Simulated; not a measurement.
Process, species as SMILES: CC1=[C]C1 -> C1[C@]2C[C@@H]12
Geometries: B3LYP-D3(BJ)/def2-TZVP minima from the program (def2-SVP for the largest species), a single conformer each. At least one UHF reference is markedly spin-contaminated, which strains HF and MP2.

Quantity: isomerisation energy (enthalpy at 298 K, with B3LYP-D3(BJ) rigid-rotor harmonic-oscillator terms), in eV. Cores are frozen in MP2, double hybrids, RPA and coupled cluster. Open shells: UHF or UKS. Spin-orbit coupling is left out. No relativistic terms. Basis-set limits of correlation are two-point, X^-3; Hartree-Fock from the larger set. The bracket is a focal-point correction in the basis named.

```csv
level,program,isomerisation energy (eV),minus last row
PBE/def2-TZVPD,unnamed code,-0.02,-0.06
revPBE-D3(BJ)/def2-TZVPD,unnamed code + dftd3,0.03,-0.01
r2SCAN-D4/def2-TZVPD,unnamed code + dftd4,-0.05,-0.09
B3LYP-D4/def2-TZVPD,unnamed code + dftd4,0.15,0.11
PBE0-D3(BJ)/def2-TZVP,unnamed code + dftd3,-0.11,-0.15
r2SCANh/def2-TZVPD,unnamed code,-0.08,-0.12
B2PLYP-D3(BJ)/def2-TZVPD,unnamed code + dftd3,0.13,0.09
SCS-MP2/6-31G,unnamed code,0.20,0.16
SCS-MP2/cc-pVTZ,unnamed code,-0.11,-0.15
"RI-MP2/CBS(cc-pVTZ,cc-pVQZ)+[CCSD(T)-MP2]/cc-pVTZ",unnamed code,0.04,0.00
```

The program is a code for electronic structure.
